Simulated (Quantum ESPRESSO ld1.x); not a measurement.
Ra XXXIX, configuration [Kr] 4d10 4f4. All-electron calculation, Dirac Kohn-Sham, revPBE, spin-unpolarised, spherical densities, point nucleus; open shells are shared between the two j in proportion to 2j + 1. Program: ld1.x of Quantum ESPRESSO 7.5.

Radial electron density D(r) = 4 pi r^2 rho(r):

```
   r/bohr * D(r) (the largest magnitude, 168, reaches the edge; | marks zero)
 0.000725 |   *
0.0008174 |    *
0.0009217 |    *
 0.001039 |     *
 0.001172 |      *
 0.001332 |        *
 0.001501 |         *
 0.001693 |           *
 0.001909 |             *
 0.002152 |               *
 0.002426 |                 *
 0.002736 |                    *
 0.003085 |                      *
 0.003478 |                         *
 0.003921 |                            *
 0.004421 |                               *
 0.004985 |                                  *
 0.005666 |                                     *
 0.006388 |                                       *
 0.007202 |                                         *
 0.008121 |                                          *
 0.009156 |                                           *
  0.01032 |                                          *
  0.01164 |                                          *
  0.01312 |                                        *
   0.0148 |                                       *
  0.01668 |                                      *
  0.01881 |                                     *
  0.02121 |                                      *
  0.02391 |                                       *
  0.02718 |                                          *
  0.03064 |                                              *
  0.03455 |                                                  *
  0.03896 |                                                     *
  0.04392 |                                                      *
  0.04952 |                                                     *
  0.05584 |                                                   *
  0.06295 |                                               *
  0.07098 |                                            *
  0.08003 |                                           *
  0.09024 |                                             *
   0.1017 |                                                *
   0.1147 |                                                  *
   0.1304 |                                                  *
    0.147 |                                              *
   0.1657 |                                       *
   0.1869 |                               *
   0.2107 |                          *
   0.2376 |                        *
   0.2678 |                          *
    0.302 |                            *
   0.3405 |                           *
   0.3839 |                      *
   0.4329 |                *
   0.4881 |         *
   0.5547 |    *
   0.6254 | *
   0.7052 |*
   0.7951 *
   0.8964 *
    1.011 *
     1.14 *
```

D(r) has 4 maxima, at r = 0.00953, 0.0450, 0.122, 0.312 bohr, and minima at 0.0193, 0.0800, 0.232 bohr, inside which lie 2.05, 11.06, 29.67 electrons.

Cost: the run behind this needed 0.86 s on one thread (processor not recorded).
